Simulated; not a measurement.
The radon ion Rn4+, 82 electrons, occupied as [Hg] 6p2. All-electron calculation, Dirac Kohn-Sham, PBE, spin-unpolarised, spherical densities, finite nucleus; open shells fill j = l - 1/2 first; Fermi nuclear charge, rms radius 5.6915 fm. Program: a radial shooting solver on a logarithmic mesh with Libxc functionals.

Radial electron density D(r) = 4 pi r^2 rho(r):

| r (bohr) | D(r) (e/bohr) |
|---|---|
| 0.00123 | 21.43 |
| 0.001421 | 25.97 |
| 0.001654 | 31.64 |
| 0.001925 | 38.27 |
| 0.002224 | 45.51 |
| 0.002589 | 54.16 |
| 0.00299 | 63.26 |
| 0.00348 | 73.68 |
| 0.004019 | 84.06 |
| 0.004679 | 95.13 |
| 0.005447 | 105.8 |
| 0.006291 | 114.8 |
| 0.007324 | 122.4 |
| 0.008458 | 127.1 |
| 0.009847 | 129.0 |
| 0.01137 | 127.8 |
| 0.01324 | 124.0 |
| 0.01541 | 118.9 |
| 0.0178 | 114.9 |
| 0.02072 | 113.8 |
| 0.02393 | 117.8 |
| 0.02786 | 127.5 |
| 0.03217 | 140.6 |
| 0.03745 | 154.3 |
| 0.0436 | 162.8 |
| 0.05036 | 162.1 |
| 0.05862 | 152.3 |
| 0.0677 | 139.5 |
| 0.07882 | 131.0 |
| 0.09102 | 133.4 |
| 0.106 | 145.2 |
| 0.1234 | 155.5 |
| 0.1425 | 151.9 |
| 0.1659 | 131.4 |
| 0.1915 | 106.8 |
| 0.223 | 92.18 |
| 0.2575 | 95.23 |
| 0.2998 | 105.8 |
| 0.349 | 106.2 |
| 0.4031 | 90.77 |
| 0.4692 | 65.84 |
| 0.5419 | 46.16 |
| 0.6309 | 35.32 |
| 0.7286 | 31.37 |
| 0.8482 | 27.91 |
| 0.9875 | 22.48 |
| 1.14 | 16.53 |
| 1.328 | 11.18 |
| 1.533 | 7.578 |
| 1.785 | 4.937 |
| 2.061 | 3.084 |
| 2.4 | 1.638 |
| 2.794 | 0.7159 |
| 3.226 | 0.2625 |
| 3.756 | 0.06892 |
| 4.338 | 0.01421 |
| 5.05 | 0.001836 |
| 5.832 | 0.0001758 |

D(r) has 4 maxima, at r = 0.00993, 0.0465, 0.128, 0.325 bohr, and minima at 0.0199, 0.0820, 0.232 bohr, inside which lie 2.05, 10.97, 30.12 electrons.

Cost: the calculation behind this took 0.14 s of wall time on one thread (processor not recorded).
